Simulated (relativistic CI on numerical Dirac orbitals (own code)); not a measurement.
**One change at a time: No⁷²⁺**

Base calculation: Dirac-Coulomb-Breit CI, orbitals from a KLI potential per configuration, QED by a radiative potential, unscaled Slater integrals.

Configuration list (outside the closed core [Ar]): 3d10.4s2, 3d10.4s.4p, 3d10.4p2, 3d10.4s.4d, 3d10.4s.4f, 3d10.4d2, 3d10.4p.4d, 3d10.4f2, 3d10.4p.4f, 3d10.4d.4f, 3d10.4s.5s, 3d10.4s.5p, 3d10.4s.5d, 3d10.4s.5f, 3d10.4s.5g, 3d10.4s.6s, 3d10.4s.6p, 3d9.4s2.4p, 3d10.4s.6d, 3d10.4s.6f, 3d10.4s.7s, 3d9.4s2.4d, 3d9.4s2.4f, 3d9.4s2.5s, 3d9.4s2.5p, 3d9.4s2.5d. Double excitations out of closed p, d and f shells are left out; levels of such configurations are missing from the list, as are those of other unlisted configurations, and high levels can miss mixing partners. These lack a partner that the ground configuration has and come out too high: 3d9.4s2.4p, 3d9.4s2.4d, 3d9.4s2.4f, 3d9.4s2.5s, 3d9.4s2.5p.

Variants: (1) one mean potential for all configurations. Shifts of the energy above 3d10.4s2 1S_0, in eV, for the lowest level and the first level of each name with at least 55 % of one term (blank where a level changes its place among those of its configuration and J or its character, or is not in the variant):

```csv
Level,Base,Δ(1)
3d10.4s2 1S_0,0.00,0.00
3d10.4s.4p 3P°_0,159.14,+0.07
3d10.4s.4p 3P°_1,172.28,+0.08
3d10.4p2 3P_0,361.05,+0.09
3d10.4s.4p 3P°_2,725.47,+0.07
3d10.4s.4p 1P°_1,751.77,+0.07
3d10.4p2 3P_1,915.69,+0.11
3d10.4p2 1D_2,917.56,+0.10
3d10.4s.4d 3D_1,987.35,-0.06
3d10.4s.4d 3D_2,996.09,-0.06
3d10.4s.4d 3D_3,1096.75,-0.06
3d10.4s.4d 1D_2,1110.21,-0.06
3d10.4p.4d 3F°_2,1154.48,-0.02
3d10.4s.4f 3F°_2,1363.32,-0.43
3d10.4s.4f 3F°_3,1365.59,-0.43
3d10.4s.4f 3F°_4,1396.68,-0.43
3d10.4s.4f 1F°_3,1404.75,-0.42
3d10.4p2 3P_2,1484.87,+0.12
3d10.4p2 1S_0,1499.10,+0.12
3d10.4p.4f 3G_3,1538.22,-0.38
3d10.4p.4d 3P°_0,1737.52,-0.02
3d10.4p.4d 3P°_1,1739.56,-0.02
```

At this charge energies of transitions that change n are usually good to better than 1 %, and those within a shell (Δn = 0) to a few per cent.

Ionisation energy from the two ground configurations alone: base 6109.09 eV. The NIST ASD value (theoretical) is 6110 eV.

LS names give the leading component of a level, which can be under half, so a name can repeat, a term be missing and a line seem to break the LS rules.

Timing: of two timed runs behind this, the shorter took 1.2 s of wall time and the longer 1.7 s, on one thread of Arm Neoverse V2. The hosts were shared, so the times are rough.
